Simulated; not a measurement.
A set of 12 reactions (ligand exchange), with CCSD(T)/CBS values in kJ/mol:

| reaction | ΔE |
| --- | --- |
| `N[CH](F)[AlH][OH]` + HCl → `[OH][AlH][Cl]` + `NCF` | -201.2 |
| `F[SiH2]S[SiH2]Cl` + `B[SiH2]N` → `B[SiH2]N[SiH2]F` + `S[SiH2]Cl` | -6.0 |
| `B[CH]([GaH2])CO` + `PS` → `S[PH][GaH2]` + `BCCO` | 12.5 |
| `C[Si](C)(F)S` + HCl → `C[Si](C)(S)Cl` + H–F | 32.9 |
| `C/C([SiH3])=N\[SiH3]` + `O[Si](Cl)(Cl)Cl` → `[SiH3]O[Si](Cl)(Cl)Cl` + `C/C=N\[SiH3]` | -122.7 |
| `O[SiH2][CH2][GeH2][OH]` + `SS` → `[OH][GeH2][S]S` + `C[SiH2]O` | -38.0 |
| `[SiH3][O][GeH2][SiH3]` + `[NH2][SnH3]` → `[SiH3][NH][SnH3]` + `[OH][GeH2][SiH3]` | 44.6 |
| `O=CO[SiH2][SiH3]` + `OBO` → `OBO[SiH2][SiH3]` + `O=CO` | -3.2 |
| `FC(Cl)=C=C[SiH3]` + `N=CCl` → `[SiH3]/N=C/Cl` + `C=C=C(F)Cl` | -38.2 |
| `[BH2][AlH][BH]O` + `C=C(S)Cl` → `BSC(=C)Cl` + `O[BH][AlH2]` | -126.3 |
| `[SiH3][O][GeH2][SiH3]` + `C=C=C(N)F` → `C=C=C(F)N[SiH3]` + `[OH][GeH2][SiH3]` | 53.1 |
| `CO[B](C)[AlH2]` + `C=C(F)[SiH2]O` → `C=C(F)[SiH2][O][AlH2]` + `CBOC` | -234.5 |

Isolated molecules relaxed with PBE0-D4/def2-TZVP; ΔE leaves out vibrations. CBS: MP2 limit from def2 TZ/QZ plus the TZ coupled-cluster correction, frozen cores. This one scheme is used for every species. Double bonds are as drawn, so ΔE can hold a change between cis and trans. Functionals use def2-TZVPP. B3LYP here is the variant with VWN-RPA as its local correlation; programs differ in this. Elements past krypton have def2 core potentials. For Ga, Ge, Sn outer-core shells are correlated without core-valence functions, which leaves a few kJ/mol of doubt a bond. Scalar relativity is left out up to krypton. One conformer a species, not always the lowest. Close contacts that the SMILES don't draw, and that count in the energies: O···Ga 2.13 Å in `B[CH]([GaH2])CO`; Ga···S 2.53 Å in `S[PH][GaH2]`; Al···F 2.08 Å in `C=C(F)[SiH2][O][AlH2]`.

Problem. Give the mean, mean absolute and largest difference (level minus CCSD(T)/CBS, kJ/mol) for: PBE-D4, ωB97M-V, B2PLYP, PBE, PBE0, B3LYP, HF/def2-TZVPP, MP2/def2-TZVPP, SCS-MP2/def2-TZVPP, HF/def2-QZVPP, SCS-MP2/def2-QZVPP, HF/CBS(def2), MP2/CBS(def2), CCSD/CBS(def2). (Estimate.)

Solution. The calculation gave: 
```tsv
level	mean	mean absolute	largest
PBE-D4	2.9	8.8	30.4
ωB97M-V	0.0	1.7	-4.4
B2PLYP	-0.7	3.2	8.3
PBE	3.2	8.7	32.1
PBE0	1.4	5.5	22.8
B3LYP	0.8	5.1	13.1
HF/def2-TZVPP	-2.2	13.1	-27.6
MP2/def2-TZVPP	-2.1	3.7	-11.0
SCS-MP2/def2-TZVPP	-1.2	4.0	7.8
HF/def2-QZVPP	-2.5	13.8	-29.8
SCS-MP2/def2-QZVPP	-1.8	3.7	-9.0
HF/CBS(def2)	-2.5	13.9	-30.1
MP2/CBS(def2)	-3.1	4.0	-11.0
CCSD/CBS(def2)	0.1	2.1	-4.9
```

The largest T1 diagnostic in the set is 0.016, for `O=CO` (customary mark 0.02).

CCSD(T)/CBS is a level of theory with its own doubt, and the functionals carry their triple-zeta basis error, so these figures describe this set and don't rank the functionals.

Wall times of runs on species here (2 to 14 atoms): PBE-D4/def2-TZVPP single point (45 runs), 0.2 to 6 s each on 2 to 4 threads, plus one NVIDIA H100 GPU for 3 of the runs; B97M-V/def2-TZVPP single point (32 runs), 0.45 to 19 s each on 2 to 4 threads; wB97M-V/def2-TZVPP single point (45 runs), 0.55 to 21 s each on 2 to 4 threads, plus one NVIDIA H100 GPU for 3 of the runs; CCSD(T)/def2-QZVPP single point (8 runs), 0.75 s to 8 min each on 2 threads, plus one NVIDIA H100 GPU for 2 of the runs; PBE0-D4/def2-TZVP relaxation (45 runs), 0.65 s to 1.9 min each on 2 to 4 threads, plus one NVIDIA H100 GPU for 4 of the runs; PBE0-D4/def2-TZVP vibrational analysis (32 runs), 1.2 s to 3.2 min each on 2 to 4 threads. They ran on various AMD EPYC, Arm Neoverse and Intel Xeon processors (where recorded). Some hosts and some GPUs were shared, and the program was a development build.
